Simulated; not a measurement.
Fm XIII, 88 electrons, occupied as [Hg] 5f6 6p2 (the NIST ground configuration). Method: scalar-relativistic Kohn-Sham, exchange-only LDA, spin-polarised, spherical densities, point nucleus; open shells are filled with parallel spins first (spin-orbit coupling, left out, can overturn this in heavy ions); computed with a radial shooting solver on a logarithmic mesh with Libxc functionals.

Unscreened Slater integrals over Kohn-Sham orbitals (cm^-1). They are taken over the spin-up orbitals.

F0(6p,6p): 153280
F2(6p,6p): 84767
F0(6p,5f): 174410
F2(6p,5f): 76911
G2(6p,5f): 39695
G4(6p,5f): 32011
F0(6p,6s): 162980
G1(6p,6s): 102970
F0(6p,5d): 182330
F2(6p,5d): 67857
G1(6p,5d): 19732
G3(6p,5d): 19697
F0(5f,5f): 222840
F2(5f,5f): 115360
F4(5f,5f): 77294
F6(5f,5f): 57537
F0(5f,6s): 192660
G3(5f,6s): 53590
F0(5f,5d): 243470
F2(5f,5d): 123620
F4(5f,5d): 82441
G1(5f,5d): 152250
G3(5f,5d): 95717
G5(5f,5d): 68992
F0(6s,6s): 176190
F0(6s,5d): 203710
G2(6s,5d): 36527
F0(5d,5d): 272230
F2(5d,5d): 144400
F4(5d,5d): 98974

Derived for the open shells (J is the average intra-shell exchange parameter used in DFT+U). 5f: F4/F2 = 0.670, F6/F2 = 0.499, J = (286 F2 + 195 F4 + 250 F6)/6435 = 9705 cm^-1. 6p: J = F2/5 = 16950 cm^-1.

Run time: the calculation behind this took 0.36 s (wall time) on one thread (processor not recorded).
